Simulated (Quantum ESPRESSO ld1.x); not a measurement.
Species: Fr59+. Configuration: [Ar] 3d10.

Calculated with ld1.x of Quantum ESPRESSO 7.5: non-relativistic Kohn-Sham, LDA (Slater exchange, VWN5 correlation), spin-unpolarised, spherical densities, point nucleus; relativity is left out, which matters for an element this heavy.

Energy parts (eV):
total: -533353.79
kinetic: 533273.43
electron-nucleus: -1145415.51
Hartree: 85699.33
exchange-correlation: -6911.04

Orbitals (lengths in bohr, moments of r in powers of bohr):
orbital  occ.  eigenvalue (eV)  <1/r>
1s          2       -92855.644  86.41
2s          2       -18717.983  20.49
2p          6       -18210.873  20.53
3s          2        -6975.013  8.239
3p          6        -6740.366  8.198
3d         10        -6312.664  8.117

The highest occupied level is 3d at -6312.7 eV. The density falls to 0.001 e/bohr^3 at r = 0.56 bohr. Summed over all electrons, <r^2> = 0.5545 bohr^2, which gives a Langevin (diamagnetic) susceptibility term of -0.439 x 10^-6 cm^3/mol. Virial ratio -V/T = 2.00015.

Cost: the calculation behind this took 1.3 s of wall time on one thread (processor not recorded).
